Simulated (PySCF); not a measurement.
C4H6ClF, SMILES C[C@]1(F)C[C@H]1Cl. Atoms are numbered in the order given.

```xyz
12

C      2.0767    -0.8393    -0.3900
C      0.6994    -0.5442     0.1325
F      0.7295    -0.1162     1.4308
C     -0.5135    -1.3424    -0.2523
C     -0.3528     0.0794    -0.7425
Cl    -1.3844     1.3572    -0.0927
H      2.0365    -1.1539    -1.4429
H      2.7119     0.0570    -0.3152
H      2.5414    -1.6476     0.1964
H     -1.2466    -1.4934     0.5439
H     -0.4219    -2.1598    -0.9736
H     -0.1108     0.2503    -1.7947
```

Geometry: B3LYP-D3(BJ)/def2-SVP. The structure was generated by enumeration; whether it is a known compound was not checked.

Two levels are set side by side: PBE/pcSseg-1 (PySCF) and HF/pcSseg-1 (PySCF). GIAO shifts against CFCl3 (¹⁹F), HCl (³⁵Cl), TMS (¹H), TMS (¹³C) at the same level; non-relativistic, no solvent, atoms listed together averaged. Without spin–orbit terms, shifts of atoms bonded to Cl or Br come out too high at both levels. Differences are taken from unrounded values.

```json
[
 {"quantity": "δ(¹³C) of C1 (ppm)", "HF": "22.9", "PBE": "25.0", "PBE minus HF": "2.2"},
 {"quantity": "δ(¹³C) of C2 (ppm)", "HF": "65.9", "PBE": "82.2", "PBE minus HF": "16.3"},
 {"quantity": "δ(¹⁹F) of F3 (ppm)", "HF": "-177.7", "PBE": "-228.3", "PBE minus HF": "-50.5"},
 {"quantity": "δ(¹³C) of C4 (ppm)", "HF": "20.5", "PBE": "26.3", "PBE minus HF": "5.8"},
 {"quantity": "δ(¹³C) of C5 (ppm)", "HF": "36.0", "PBE": "49.1", "PBE minus HF": "13.1"},
 {"quantity": "δ(³⁵Cl) of Cl6 (ppm)", "HF": "47.1", "PBE": "123.4", "PBE minus HF": "76.2"},
 {"quantity": "δ(¹H) of H12 (ppm)", "HF": "2.55", "PBE": "2.94", "PBE minus HF": "0.39"}
]
```

Rough cost on one machine, each run with all the roots and properties that it gave: HF against PBE within a factor of 2.
